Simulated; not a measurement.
Gas-phase electronic energies from the program, PBE0-D4/def2-TZVP geometries. CCSD(T)/CBS is the MP2 limit (def2-TZVPP, def2-QZVPP) plus CCSD(T) − MP2 in def2-TZVPP, frozen cores. This one scheme is used for every species. DFT in def2-TZVPP. Each species was taken in one conformer, which may not be the lowest.

Reaction (substitution at a C–N bond): `CCCCNCCCC` + HCl → `CCCCCl` + `CCCCN`

```
             level  ΔE (kJ/mol)  difference from CCSD(T)/CBS
           PBE0-D4         -6.9                         -0.4
            r2SCAN        -10.0                         -3.5
     HF/def2-TZVPP        -10.0                         -3.5
    MP2/def2-TZVPP         -5.4                          1.1
CCSD(T)/def2-TZVPP         -2.8                          3.7
     HF/def2-QZVPP        -10.0                         -3.5
    MP2/def2-QZVPP         -7.4                         -0.9
SCS-MP2/def2-QZVPP         -8.4                         -1.9
      HF/CBS(def2)        -10.0                         -3.5
    CCSD/CBS(def2)         -6.5                          0.0
       CCSD(T)/CBS         -6.5                            0
```

Largest T1 diagnostic among the species: 0.009.

In def2-TZVPP, CCSD(T) changes the Hartree–Fock value by +7.2 kJ/mol (the triples alone add +0.0 kJ/mol) and MP2 changes it by +4.7 kJ/mol. The D4 term adds +3.5 kJ/mol with B3LYP and +2.7 kJ/mol with PBE0; it sums over pairs of atoms, weighted by their polarisabilities, and B3LYP, whose exchange is more repulsive, gets the larger term.

B3LYP here is the variant with VWN-RPA as its local correlation; programs differ in this.

CCSD(T)/CBS has its own doubt, a few kJ/mol and more with outer-core shells, so smaller differences from it don't rank the levels.

Wall times of runs on species here (2 to 28 atoms): CCSD(T)/def2-QZVPP single point, 0.95 s on 2 threads; CCSD(T)/def2-TZVPP single point (4 runs), 0.25 s to 2.9 min each on 2 to 4 threads, plus one NVIDIA H100 GPU for one of the runs. They ran on AMD EPYC 7R13 or Intel Xeon 6975P-C (where recorded). Some hosts and some GPUs were shared, so the times are rough. The program was a development build.
